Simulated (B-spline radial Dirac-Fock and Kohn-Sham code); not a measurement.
Ionisation of each subshell: Hs

System: atomic hassium in the configuration 1s2 2s2 2p6 3s2 3p6 3d10 4s2 4p6 4d10 4f14 5s2 5p6 5d10 5f14 6s2 6p6 6d5 7s2 7p1 (not the ground configuration); nuclear rms radius 5.9666 fm (A = 269).

Calculated with a radial B-spline solver, using multi-electron Dirac-Fock with separately optimised hole states, Breit and Lamb-shift corrections added in first order. No correlation. Energies are counted from the vacuum level.

All terms are in eV, carry their sign (relaxation lowers the binding energy) and add up to the binding energy; ⟨r⟩ is the mean radius of the orbital in the initial state.

```
subshell  −ε (Koopmans)  relaxation    Gaunt  retardation      QED  binding energy  ⟨r⟩ (bohr)
       K       174485.8     -126.85  -949.84        92.07  -460.71        173040.5       0.011
      L1        35053.7      -76.42  -127.99        10.78   -85.51         34774.6       0.043
      L2        34011.5      -83.98  -211.73        16.30   -15.21         33716.9       0.034
      L3        25173.1      -73.26  -119.21        31.36   -12.62         24999.4       0.047
      M1         9395.9      -45.58   -27.50         2.55   -19.56          9305.8       0.114
      M2         8907.6      -47.78   -44.22         2.61    -4.03          8814.2       0.106
      M3         6772.8      -41.91   -24.24         6.73    -3.69          6709.7       0.128
      M4         6025.9      -46.38   -18.98         2.01     1.14          5963.7       0.110
      M5         5646.7      -44.66   -13.48         2.18     0.30          5591.0       0.116
      N1         2678.8      -24.28    -6.99         0.66    -5.48          2642.7       0.245
      N2         2444.6      -24.72   -11.28         0.61    -0.99          2408.3       0.241
      N3         1839.7      -21.60    -5.49         1.73    -0.96          1813.4       0.281
      N4         1476.5      -22.27    -3.53         0.30     0.36          1451.3       0.273
      N5         1374.5      -21.45    -2.14         0.37     0.14          1351.4       0.285
      N6          897.4      -23.00    -0.38        -0.13     0.40           874.3       0.265
      N7          868.2      -22.56     0.27        -0.11     0.29           846.1       0.270
      O1          687.7      -12.04    -1.74         0.15    -1.53           672.5       0.491
      O2          584.2      -11.80    -2.78         0.12    -0.23           569.5       0.502
      O3          418.2       -9.93    -1.16         0.43    -0.22           407.4       0.583
      O4          265.8       -9.25    -0.52         0.04     0.12           256.2       0.625
      O5          241.2       -8.76    -0.20         0.05     0.07           232.3       0.651
      O6          61.96       -7.12     0.21        -0.06     0.10           55.08       0.789
      O7          57.23       -6.89     0.31        -0.05     0.08           50.68       0.809
      P1          124.8       -4.44    -0.32         0.02    -0.34           119.7       1.038
      P2          87.52       -4.09    -0.48         0.01    -0.03           82.92       1.119
      P3          54.31       -2.96    -0.13         0.07    -0.02           51.28       1.363
    P4,5          12.63       -1.66     0.02         0.00     0.02           11.01       2.017
      Q1          12.24       -0.70    -0.02         0.00    -0.04           11.48       2.764
    Q2,3           4.64       -0.13    -0.01         0.00     0.00            4.51       4.808
```

For the deepest level, K (1s), the Breit terms make up -0.496 % of the binding energy, QED -0.266 % and orbital relaxation -0.073 %.

Spin-orbit splittings: 2p 8717.5 eV, 3p 2104.5 eV, 3d 372.6 eV, 4p 594.9 eV, 4d 99.90 eV, 4f 28.17 eV, 5p 162.1 eV, 5d 23.83 eV.
